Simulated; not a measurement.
Results of a calculation; reference values are marked as such.
Valence configurations of U I (all share [Rn]). Level of theory: scalar-relativistic Kohn-Sham, r2SCAN, spin-unpolarised, spherical densities, finite nucleus; meta-GGA in the generalised Kohn-Sham scheme; Fermi nuclear charge, rms radius 5.8571 fm (a radial shooting solver on a logarithmic mesh with Libxc functionals). Energies are relative to 5f3 6d1 7s2; eigenvalues in eV.

5f3 6d1 7s2: E (eV) 0.000; e(5f) -3.112; e(6d) -2.238; e(7s) -4.328
5f3 6d1.5 7s1.5: E (eV) 1.044; e(5f) -2.685; e(6d) -1.999; e(7s) -4.080
5f2 6d1 7s2 7p1: E (eV) 4.389; e(5f) -8.757; e(6d) -4.845; e(7p) -2.039; e(7s) -5.988
5f3.5 6d0.5 7s2: E (eV) -0.213; e(5f) -1.744; e(6d) -1.837; e(7s) -4.111
5f1 6d1 7s2 7p2: E (eV) 13.767; e(5f) -14.905; e(6d) -7.592; e(7p) -2.906; e(7s) -7.559
5f3 6d3: E (eV) 4.077; e(5f) -1.692; e(6d) -1.430
5f3 7s2 7p1: E (eV) 1.560; e(5f) -5.553; e(7p) -1.960; e(7s) -5.533
5f4 6d1 7s1: E (eV) 2.369; e(5f) -0.165; e(6d) -1.255; e(7s) -3.493
5f3.5 6d1 7s1.5: E (eV) 0.917; e(5f) -1.402; e(6d) -1.648; e(7s) -3.885

NIST lists [Rn] 5f3 6d1 7s2 as the ground configuration; this level of theory puts 5f3.5 6d0.5 7s2 lower, by 0.213 eV. The energies are those of spherical spin-averaged densities, not of single terms. No valid solution was reached for [Rn] 5f4.5 6d0.5 7s1.

Cost: 10 timed runs behind this (1 unconverged or failed) lasted 0.19 to 2.7 s of wall time each (median 0.22 s), on one thread of Arm Neoverse N1. The hosts were shared, so the times are rough.
